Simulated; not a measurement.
Cd4+, configuration [Kr] 4d8 (the NIST ground configuration). All-electron calculation, Dirac Kohn-Sham, PBE, spin-unpolarised, spherical densities, finite nucleus; open shells fill j = l - 1/2 first; Fermi nuclear charge, rms radius 4.6087 fm. Program: a radial shooting solver on a logarithmic mesh with Libxc functionals.

Radial electron density D(r) = 4 pi r^2 rho(r):

r (bohr)  D(r) (e/bohr)
0.003731          12.28
0.004936          18.48
0.006531          26.80
0.008711          37.33
0.01153           48.29
0.01525           57.58
0.02018           62.16
0.02691           60.30
0.03561           55.07
0.04712           54.28
0.06234           63.58
0.08315           76.27
0.11              75.02
0.1456            59.62
0.1926            53.13
0.2569            62.13
0.3399            56.47
0.4497            31.36
0.5998            17.92
0.7936            19.92
1.05              16.51
1.389             7.874
1.853             2.168
2.452            0.3620
3.244           0.02915
4.293         0.0008114

D(r) has 4 maxima, at r = 0.0213, 0.0938, 0.281, 0.833 bohr, and minima at 0.0425, 0.182, 0.619 bohr, inside which lie 2.05, 11.14, 29.00 electrons.

Run time: the run behind this took 0.12 s on one thread of Arm Neoverse V2. The host was shared with other jobs, which can slow a run.
